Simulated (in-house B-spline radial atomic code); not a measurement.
**At⁶⁺: [Xe] 4f14 5d10 6s1**

Computed with an all-electron radial atomic-structure program (B-spline basis): Dirac-Kohn-Sham BHandHLYP, spherical fractional occupations, Fermi nucleus of rms radius 5.53912 fm.

Z_r = [3n² - l(l+1)]/(2<r>); Z_e = n√(-2ε); the last column is Slater's effective charge. Values are occupation-weighted means over j. An effective charge above Z reflects the relativistic contraction of the inner shells.

```csv
shell,electrons,ε (eV),<r> (bohr),Z_r,Z_e,Slater
1s,2,-96104,0.01529,98.11,84.04,84.70
2s,2,-17552,0.06358,94.37,71.83,80.85
2p,6,-15137,0.05818,85.94,66.71,80.85
3s,2,-4373.4,0.1652,81.72,53.79,73.75
3p,6,-3671.7,0.1671,74.79,49.28,73.75
3d,10,-2900,0.1529,68.69,43.80,63.85
4s,2,-1104.8,0.363,66.11,36.04,57.25
4p,6,-869.88,0.3861,59.57,31.98,57.25
4d,10,-582.92,0.4059,51.74,26.18,45.85
4f,14,-279.4,0.4173,43.13,18.13,34.45
5s,2,-269.48,0.7921,47.34,22.25,27.35
5p,6,-199.38,0.8902,41.00,19.14,27.35
5d,10,-113.64,1.092,31.61,14.45,13.85
6s,1,-80.61,1.763,30.63,14.60,9.70
```

The least bound orbital is 6s1/2 at -80.61 eV, and it is also the most diffuse (<r> = 1.763 bohr).

Spin-orbit splittings of the orbital energies (j = l + 1/2 above j = l - 1/2 when positive): 2p 2602 eV, 3p 590.1 eV, 3d 123.6 eV, 4p 148.4 eV, 4d 27.82 eV, 4f 6.595 eV, 5p 30.48 eV, 5d 4.171 eV.

For the 1s electron the small component carries 10.6 % of the norm, the zero-frequency Breit interaction raises the level by 388.4 eV, self-energy by 256 eV, and vacuum polarisation lowers it by 57.22 eV.

Caution: exact exchange at fractional occupations of open shells leaves self-interaction of up to several eV.

Run time: the run behind this took 2.3 s of wall time on one thread (processor not recorded).
